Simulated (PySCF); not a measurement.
Heteroatom series: benzo-fused heterole. Gas-phase values, no solvent. Strings in code marks are SMILES.

Delta-SCF ions had no search for a lower state. 

A: E = [SnH2] (`[CH]1[SnH2][c]2c(cccc2)C=1`)
B: E = [GaH] (`c12[c]([GaH][CH]=C1)cccc2`)
C: E = [BH] (`B1C=Cc2ccccc21`)
D: E = C(C)(C) (`CC1(C)C=Cc2ccccc21`)

Question: Put the candidates in order of HOMO–LUMO gap, lowest first, for PySCF with ωB97X-D3(BJ)/def2-TZVP // PBE0-D3(BJ)/def2-SVP.

Answer: C (7.99 eV), B (8.33 eV), A (9.35 eV), D (9.60 eV)
